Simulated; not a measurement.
Cu(IMe)(CN) (C₆H₈CuN₃). Charge 0, multiplicity 1. Geometry PBE-D4/def2-SVP; atoms count from 1.

```xyz
18

Cu    0.672    1.586   -1.199
C     0.068    0.153   -0.116
N    -0.464    0.217    1.144
C    -0.650    1.462    1.873
C    -0.796   -1.043    1.619
C    -0.464   -1.932    0.629
N     0.059   -1.184   -0.415
C     0.543   -1.727   -1.674
H    -1.722    1.628    2.098
H    -0.074    1.451    2.819
H    -0.282    2.285    1.232
H    -1.235   -1.206    2.607
H    -0.557   -3.022    0.587
H     0.887   -0.879   -2.296
H     1.390   -2.420   -1.502
H    -0.267   -2.264   -2.206
C     1.261    2.999   -2.263
N     1.631    3.894   -2.936
```

(1) Estimate the Mulliken populations from the PBE0/def2-TZVP orbitals of the program.

(2) And the Mayer bond orders between heavy atoms (over 0.3)?

Answers

(1) 
| atom | charge (e) | d electrons |
| --- | --- | --- |
| Cu1 | -0.22 | 9.73 |
| C2 | 0.14 | – |
| N3 | 0.03 | – |
| C4 | -0.33 | – |
| C5 | -0.12 | – |
| C6 | -0.12 | – |
| N7 | 0.03 | – |
| C8 | -0.33 | – |
| H9 | 0.15 | – |
| H10 | 0.15 | – |
| H11 | 0.17 | – |
| H12 | 0.17 | – |
| H13 | 0.17 | – |
| H14 | 0.17 | – |
| H15 | 0.15 | – |
| H16 | 0.15 | – |
| C17 | -0.26 | – |
| N18 | -0.10 | – |
Mulliken values depend strongly on the basis.

(2) Cu1–C2 0.77 (1.90 Å); Cu1–C17 0.77 (1.86 Å); C2–N3 1.28 (1.37 Å); C2–N7 1.28 (1.37 Å); N3–C4 0.92 (1.45 Å); N3–C5 1.15 (1.39 Å); C5–C6 1.66 (1.37 Å); C6–N7 1.15 (1.39 Å); N7–C8 0.92 (1.45 Å); C17–N18 2.97 (1.18 Å).
